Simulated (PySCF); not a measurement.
Removal energies of Pa⁶³⁺ from EOM-IP-GCCSD

Reference: closed-shell Pa⁶³⁺, [Ar] 3d10; one electron is removed. Calculated with PySCF 2.14, two-component X2C-1e with screened spin-orbit coupling, an even-tempered Gaussian basis (17 s from 7.2 bohr⁻², ratio 2.6; 15 p from 9.4 bohr⁻², ratio 2.6; 10 d from 9.4 bohr⁻², ratio 2.6; 5 f from 9.6 bohr⁻², ratio 2.8); frozen [Ar]; the 96 highest virtual spinors dropped; of the others 70 kept and the rest restored at second order. No Breit or QED terms. Binding energies in eV.

| level | Koopmans | second order | EOM-CCSD |
| --- | --- | --- | --- |
| 3d3/2 | 7373.4 | 7372.6 | 7372.7 |
| 3d5/2 | 7189.5 | 7189.0 | 7189.1 |

For comparison, the ionisation energy of Pa⁶³⁺ is 7181 ± 19 eV (theoretical estimate listed by NIST; NIST Atomic Spectra Database, ionization energies).

Run time: the PySCF run behind this took 1.1 s of wall time on one thread of AMD EPYC 9R45. The host was shared with other jobs, which can slow a run. Work shared with other runs, such as the integrals, isn't counted.
